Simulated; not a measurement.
All-electron atom: Pt3+ in [Kr] 4d10 4f14 5s1 5p6 5d7 6p1 (not the ground configuration).

Calculated with a radial shooting solver on a logarithmic mesh with Libxc functionals: Dirac Kohn-Sham, PBE, spin-unpolarised, spherical densities, point nucleus; open shells are shared between the two j in proportion to 2j + 1.

Energy parts (eV):
| part | energy |
|---|---|
| total | -501783.94 |
| kinetic | 574306.25 |
| electron-nucleus | -1258616.26 |
| Hartree | 192200.01 |
| exchange-correlation | -9673.95 |

Orbitals (lengths in bohr, moments of r in powers of bohr):
orbital,occ.,eigenvalue (eV),<r^2>,small-component weight
1s1/2,2,-78361.63,0.0004059,8.76e-02
2s1/2,2,-13793.00,0.006142,2.00e-02
2p1/2,2,-13219.71,0.004356,2.01e-02
2p3/2,4,-11490.41,0.005546,1.79e-02
3s1/2,2,-3274.554,0.03993,6.66e-03
3p1/2,2,-3017.679,0.03646,6.61e-03
3p3/2,4,-2637.516,0.04292,5.98e-03
3d3/2,4,-2210.678,0.03298,5.86e-03
3d5/2,6,-2128.754,0.03474,5.69e-03
4s1/2,2,-739.5394,0.1945,2.25e-03
4p1/2,2,-630.6084,0.1988,2.15e-03
4p3/2,4,-540.0598,0.2319,1.91e-03
4d3/2,4,-361.8626,0.2463,1.71e-03
4d5/2,6,-345.0162,0.2582,1.65e-03
4f5/2,6,-117.2770,0.3157,1.27e-03
4f7/2,8,-113.8035,0.3246,1.25e-03
5s1/2,1,-145.0209,0.9953,5.66e-04
5p1/2,2,-109.7091,1.161,4.87e-04
5p3/2,4,-93.9840,1.375,4.19e-04
5d3/2,2.8,-45.4949,2.260,2.60e-04
5d5/2,4.2,-43.6626,2.390,2.47e-04
6p1/2,0.333333,-26.8989,7.559,8.48e-05
6p3/2,0.666667,-24.6619,8.769,7.43e-05

The highest occupied level is 6p3/2 at -24.662 eV. The density falls to 0.001 e/bohr^3 at r = 3.86 bohr. Summed over all electrons, <r^2> = 43.00 bohr^2, which gives a Langevin (diamagnetic) susceptibility term of -34.1 x 10^-6 cm^3/mol.

Run time: the calculation behind this needed 0.26 s of wall time on one thread of Arm Neoverse N1. The host was shared with other jobs.
